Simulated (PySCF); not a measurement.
# Substituent chemical shifts

Parent skeleton `[CH:1]1=[CH:2][GeH2:3][CH:4]=[CH:5]1`; one hydrogen on atom 3 is replaced by X. Hydrogens on one atom are averaged.

How the numbers were obtained: PBE0/pcSseg-1 with gauge-including orbitals, PBE0-D3(BJ)/def2-SVP geometry, in PySCF 2.14 (rapidly exchanging positions averaged, one conformer, no solvent, non-relativistic).

Scale: 13C (σref 184.41) and 1H (σref 31.27) vs TMS; GeMe4 for 73Ge (σref 1330.28) (reference shieldings calculated alike).

Parent (X = H): C1/C5 154.1, C2/C4 136.0, Ge3 -153.2, H(C1)/H(C5) 7.11, H(C2)/H(C4) 6.48, H(Ge3) 4.67 ppm. Effects are Δδ = δ(X) − δ(H), positive for deshielding.

Q: Order these by the shift of C2/C4, most shielded first.
A. X = PH2
B. X = B(OH)2
C. X = SSiH3

A: C (+0.1 ppm), B (+3.0 ppm), A (+4.6 ppm).

Q: Order these by the shift of Ge3, most shielded first.
A. X = PH2
B. X = B(OH)2
C. X = N(SiH3)2
D. X = SSiH3
E. X = isopropenyl

A: B (-15.1 ppm), A (+62.8 ppm), E (+75.9 ppm), D (+116.8 ppm), C (+143.4 ppm).

Run times: 6 timed runs behind this (PBE0/pcSseg-1 NMR shielding; inputs of 11 to 19 atoms) took 13 to 75 s of wall time each (median 46 s), on one thread of various Arm Neoverse processors (where recorded). Some hosts were shared, so the times are rough.
